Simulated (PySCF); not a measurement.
The aim was a calculation of C4H9B (SMILES C=CCBC), singlet, geometry from GFN2-xTB with CASSCF(10,8)/STO-3G (PySCF).

PySCF was given this input:
```python
from pyscf import gto, scf, mcscf
import numpy

mol = gto.M(
    atom='''
B    -0.34534845    0.92490459    0.79565116
C     0.42838477   -0.34815975    0.27007509
C    -0.41915859   -1.36306632   -0.42564819
C    -0.27480099   -1.72001943   -1.68851839
H     0.85235962   -0.81635926    1.16815313
H     1.27884591   -0.08366778   -0.36232682
H    -1.20982503   -1.79745752    0.17288548
H     0.50055676   -1.30189980   -2.31050391
H    -0.92067516   -2.44259787   -2.15799800
H    -1.49696067    0.86806634    1.01039215
C     0.42225172    2.27137875    1.04740003
H     0.14433768    2.73588389    1.99205490
H     0.13206105    2.98479136    0.27454956
H     1.50598069    2.18791811    1.01468646
''',
    basis='sto-3g',
    verbose=3,
)

mf = scf.RHF(mol)
mf.kernel()
mc = mcscf.CASSCF(mf, 8, 10)
mc.fix_spin_(ss=0.0)
mc.max_cycle_macro = 1
mc.kernel()
occ = numpy.linalg.eigvalsh(mc.fcisolver.make_rdm1(mc.ci, mc.ncas, mc.nelecas))[::-1]
ss = mc.fcisolver.spin_square(mc.ci, mc.ncas, mc.nelecas)[0]
print('natural occupations', occ.round(4), ' <S^2>', round(ss, 4))
```

Output, abridged:

```
converged SCF energy = -179.196219466594
CASSCF energy = -179.242043404806
CASCI E = -179.242043404806  E(CI) = -17.5686001402981  S^2 = 0.0000000
natural occupations [1.9995e+00 1.9992e+00 1.9985e+00 1.9954e+00 1.8881e+00 1.1250e-01
 5.0000e-03 1.8000e-03]  <S^2> 0.0
```

What went wrong, and how is it mended?

max_cycle_macro is too small. The run doesn't converge: the orbital optimisation stops after one macro cycle, at -179.24204 Eh, and the lines shown give no warning of it. Mend: leave the default.
```diff
 mc.fix_spin_(ss=0.0)
-mc.max_cycle_macro = 1
 mc.kernel()
```
The mended run converges to -179.27132 Eh.
